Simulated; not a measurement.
Charge is removed step by step from the 6s down level of Ho, starting from [Xe] 4f11 6s(up 1, down 1). Level of theory: scalar-relativistic Kohn-Sham, r2SCAN, spin-polarised, spherical densities, finite nucleus; open shells are filled with parallel spins first (spin-orbit coupling, left out, can overturn this in heavy ions); meta-GGA in the generalised Kohn-Sham scheme; Fermi nuclear charge, rms radius 5.2022 fm (a radial shooting solver on a logarithmic mesh with Libxc functionals). At the starting occupation the eigenvalue is -3.821 eV. Estimate the energy to remove one whole electron from this level, the eigenvalue at the end, and how far E(n) bends from a straight line.

Answer. Delta-SCF 5.816 eV; final eigenvalue -7.670 eV; the deviation from the straight line is -0.482 eV at 0.5 electron removed, the largest on the grid computed. Slater's transition state (half an electron removed) gives 5.866 eV. Integrating minus the eigenvalue over the occupation (Janak's theorem) gives 5.818 eV. In this scalar-relativistic scheme the density is built from large components alone, so the theorem holds only approximately. The mean slope of the eigenvalue, de/dn, is 3.85 eV per electron. Ionisation energy of Ho in the NIST Atomic Spectra Database: 6.022 eV (measured).

Run times: 11 timed runs behind this took 0.43 to 1.2 s of wall time each (median 0.48 s), on one thread (processor not recorded).
